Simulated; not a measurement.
Results of a calculation; reference values are marked as such.
Task: All-electron atom: U in [Rn] 5f4 7s2 (not the ground configuration). Level of theory: scalar-relativistic Kohn-Sham, exchange-only PBE, spin-polarised, spherical densities, finite nucleus; open shells are filled with parallel spins first (spin-orbit coupling, left out, can overturn this in heavy ions); Fermi nuclear charge, rms radius 5.8571 fm (a radial shooting solver on a logarithmic mesh with Libxc functionals). Some entries of the table are withheld. Estimate them.

orbital  occ.  eigenvalue (hartree)  r(max) (bohr)  <r^2> (bohr^2)
1s down     1             -4259.853       0.008131       0.0002620
1s up       1             -4259.853       0.008131       0.0002620
2s up       1             -796.4524        0.04832        0.003913
2s down     1             -796.4523        0.04832        0.003913
2p up       3             -662.1907        0.04127        0.003496
2p down     3             -662.1907        0.04127        0.003496
3s up       1             -200.9564         0.1367         0.02506
3s down     1             -200.9452         0.1367         0.02506
3p up       3             -163.6602         0.1395         0.02685
3p down     3             -163.6486         0.1395         0.02685
3d up       5             -131.1726         0.1140         0.02236
3d down     5             -131.1637         0.1140         0.02236
4s up       1             -51.05391         0.3045          0.1157
4s down     1             -51.04645         0.3045          0.1158
4p up       3             -38.86242         0.3254          0.1351
4p down     3             -38.85622         0.3254          0.1351
4d up       5             -26.55264         0.3285          0.1475
4d down     5             -26.54588         0.3285          0.1474
4f up       7             -13.50437         0.2855          0.1473
4f down     7             -13.49346         0.2855          0.1472
5s up       1             -11.20772         0.6336          0.4988
5s down     1             -11.16768         0.6330          0.4970
5p up       3              -7.44890         0.7043          0.6359
5p down     3              -7.39380         0.7032          0.6327
5d up       5              -3.48741         0.7982          0.8944
5d down     5              -3.41445         0.7959          0.8884
6s up       1                   (1)          1.356           2.460
6s down     1                   (2)          1.357           2.489
6p up       3              -0.77655          1.627           3.852
6p down     3              -0.70344          1.637           3.974
7s up       1              -0.12601          3.568           20.79
7s down     1              -0.10792          3.720           23.35
5f up       4              -0.02304          1.081           3.753

Result: 
(1) 6s up eigenvalue (hartree): -1.65995
(2) 6s down eigenvalue (hartree): -1.57089

Run time: the run behind this took 0.68 s (wall time) on one thread (processor not recorded).
